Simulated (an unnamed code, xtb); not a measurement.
**Relative energy of two structures of H4OSn2**

Structure I: `[OH][Sn][SnH3]`, a singlet. Structure II: a singlet given by its coordinates. Both are isolated molecules in the gas phase, relaxed with PBE0-D3(BJ)/def2-SVP; the shapes shown needn't be the lowest conformers.

I (Å):

```xyz
7

O    -3.4310    1.5889   -2.4659
Sn   -3.2458   -0.1004   -1.4106
Sn   -0.3778    0.2577   -1.0469
H    -2.6152    2.0866   -2.6009
H     0.1212    0.3955    0.5978
H     0.1436    1.7140   -1.8220
H     0.5897   -1.0035   -1.7149
```

II (Å):

```xyz
7

O    -0.7358    2.2065    1.0504
Sn    0.6791   -1.4498    0.0034
Sn   -0.5615    1.3572   -0.7525
H     1.1701    0.3798   -0.2571
H    -0.9895   -0.5170   -0.0431
H    -0.4498    1.7002    1.8191
H     0.5200   -1.4902   -1.7731
```

Close contacts (Å): O1–Sn3 2.00, Sn2–Sn3 3.16, O1–H6 0.96, Sn2–H4 1.91, Sn2–H5 1.91, Sn2–H7 1.78, Sn3–H4 2.05, Sn3–H5 2.05.

Task: Estimate E(II) − E(I) at the level CCSD(T)/def2-TZVP.

Result: Too close to call at this level: CCSD(T)/def2-TZVP gives E(II) − E(I) = +2.92 kJ/mol.

How the difference moves with the method:

| level | geometry | E(II) − E(I) (kJ/mol) | departure from the last row (kJ/mol) | job, with rough time for the two |
| --- | --- | --- | --- | --- |
| PBE0-D3(BJ)/def2-SVP | PBE0-D3(BJ)/def2-SVP | −0.72 | −3.64 | optimisation, 68 s |
| HF/def2-TZVP | PBE0-D3(BJ)/def2-SVP | +20.32 | +17.41 | part of the CCSD(T) run |
| MP2/def2-TZVP | PBE0-D3(BJ)/def2-SVP | −1.42 | −4.34 | part of the CCSD(T) run |
| CCSD(T)/def2-TZVP | PBE0-D3(BJ)/def2-SVP | +2.92 |  | single point, 1.9 min |

The largest departure from CCSD(T)/def2-TZVP is that of HF/def2-TZVP, 17.41 kJ/mol. Levels run at GFN2-xTB geometries aren't shown.

With harmonic frequencies from PBE0-D3(BJ)/def2-SVP (ideal gas, rigid rotor, one conformer each, 298.15 K, 1 atm): on the last row, ΔE + ΔZPE = +1.64 kJ/mol. A mode under 50 cm⁻¹ makes harmonic enthalpies and free energies unreliable, so none is given.

The correlated steps freeze 9 core orbitals; the filled d shell of Sn is correlated, in a basis made for valence electrons. Atoms past krypton carry core potentials in the def2 sets and no spin–orbit term is included. Programs: unnamed code; the last row on 2 threads of Arm Neoverse V2 on a shared host.
